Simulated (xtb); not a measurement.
xtb input (GFN2-xTB):

```bash
xtb mol.xyz --gfn 2 --sp --chrg 0 --uhf 1
```
mol.xyz:
```
3

C     -0.00000000    -0.00000000    -1.36999048
C     -0.00000000    -0.00000000    -0.00255813
N      0.00000000     0.00000000     1.17647024
```

End of the output:

```
         :::::::::::::::::::::::::::::::::::::::::::::::::::::
         ::                     SUMMARY                     ::
         :::::::::::::::::::::::::::::::::::::::::::::::::::::
         :: total energy              -6.929660443277 Eh    ::
         :: gradient norm              0.031131141116 Eh/a0 ::
         :: HOMO-LUMO gap              0.000000000000 eV    ::
         ::.................................................::
         :: SCC energy                -7.048960162226 Eh    ::
         :: -> isotropic ES           -0.008827613961 Eh    ::
         :: -> anisotropic ES          0.000779268679 Eh    ::
         :: -> anisotropic XC          0.022688404519 Eh    ::
         :: -> dispersion             -0.000920186940 Eh    ::
         :: repulsion energy           0.119299718949 Eh    ::
         :: add. restraining           0.000000000000 Eh    ::
         :: total charge              -0.000000000396 e     ::
         :::::::::::::::::::::::::::::::::::::::::::::::::::::

           -------------------------------------------------
          |                Property Printout                |
           -------------------------------------------------

    * Orbital Energies and Occupations

         #    Occupation            Energy/Eh            Energy/eV
      -------------------------------------------------------------
         1        2.0000           -0.7020501             -19.1038
         2        2.0000           -0.6816112             -18.5476
         3        2.0000           -0.5519460             -15.0192
         4        2.0000           -0.5519460             -15.0192
         5        2.0000           -0.5280503             -14.3690
         6        2.0000           -0.4707579             -12.8100
         7        0.5000           -0.4296199             -11.6906 (HOMO)
         8        0.5000           -0.4296199             -11.6906 (LUMO)
         9                         -0.2233078              -6.0765
        10                         -0.2233078              -6.0765
        11                          0.1631287               4.4390
        12                          1.0014973              27.2521
      -------------------------------------------------------------
                  HL-Gap            0.0000000 Eh            0.0000 eV
             Fermi-level           -0.4400627 Eh          -11.9747 eV

     #   Z          covCN         q      C6AA      α(0)
Note: The following floating-point exceptions are signalling: IEEE_DENORMAL
normal termination of xtb
     1   6 C        0.981    -0.073    38.201    10.381
     2   6 C        1.891     0.171    27.006     8.393
     3   7 N        0.911    -0.098    23.167     6.961

 Mol. C6AA /au·bohr⁶  :        261.281779
 Mol. C8AA /au·bohr⁸  :       6999.707404
 Mol. α(0) /au        :         25.735592

Wiberg/Mayer (AO) data.
largest (>0.10) Wiberg bond orders for each atom

 ---------------------------------------------------------------------------
     #   Z sym  total        # sym  WBO       # sym  WBO       # sym  WBO
 ---------------------------------------------------------------------------
     1   6 C    1.715 --     2 C    1.481     3 N    0.234
     2   6 C    3.926 --     3 N    2.445     1 C    1.481
     3   7 N    2.679 --     2 C    2.445     1 C    0.234
 ---------------------------------------------------------------------------

Topologies differ in total number of bonds
Writing topology from bond orders to xtbtopo.mol

molecular dipole:
                 x           y           z       tot (Debye)
 q only:        0.000       0.000      -0.030
   full:        0.000       0.000      -0.028       0.071
molecular quadrupole (traceless):
                xx          xy          yy          xz          yz          zz
 q only:        0.487       0.000       0.487       0.000       0.000      -0.975
  q+dip:        1.157       0.000       1.157       0.000       0.000      -2.314
   full:        2.594       0.000       2.594       0.000       0.000      -5.188

           -------------------------------------------------
          | TOTAL ENERGY               -6.929660443277 Eh   |
          | GRADIENT NORM               0.031131141116 Eh/α |
          | HOMO-LUMO GAP               0.000000000000 eV   |
           -------------------------------------------------

------------------------------------------------------------------------
------------------------------------------------------------------------
 total:
 SCF:
```
